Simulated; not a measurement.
Valence configurations of the rutherfordium ion Rf+ (all share [Rn]). Calculated with a radial shooting solver on a logarithmic mesh with Libxc functionals: scalar-relativistic Kohn-Sham, LDA (Slater exchange, Perdew-Wang correlation), spin-unpolarised, spherical densities, finite nucleus; Fermi nuclear charge, rms radius 5.95 fm (estimated from 0.836 A^(1/3) + 0.57 fm). Energies are relative to 5f14 6d1 7s2; eigenvalues in eV.

valence               E (eV)    e(5f)    e(6d)   e(7p)    e(7s)
5f14 6d1 7s2           0.000  -26.087   -9.690       -  -12.747
5f14 6d0.5 7s2 7p0.5   1.743  -27.810  -10.871  -7.096  -13.634
5f14 6d1 7s1.5 7p0.5   3.160  -27.048  -10.427  -6.953  -13.342
5f14 6d2 7s1           3.183  -24.721   -8.901       -  -12.213
5f14 6d1 7s1 7p1       6.391  -27.984  -11.139  -7.366  -13.907
5f13.5 6d1.5 7s2       8.745  -28.814  -10.361       -  -13.108
5f14 6d1.5 7p1.5      11.043  -28.147  -11.388  -7.609        -
5f14 6d1 7p2          13.086  -29.788  -12.493  -8.101        -
5f13 6d2 7s2          18.525  -31.539  -11.009       -  -13.435
5f13 6d1 7s1 7p2      30.855  -36.899  -14.875  -8.663  -16.272

NIST lists [Rn] 5f14 6d1 7s2 as the ground configuration; this level of theory agrees among the configurations tried. The energies are those of spherical spin-averaged densities, not of single terms.

Time and hardware: 10 timed runs behind this needed 0.26 to 0.31 s of wall time each (median 0.27 s), on one thread (processor not recorded).
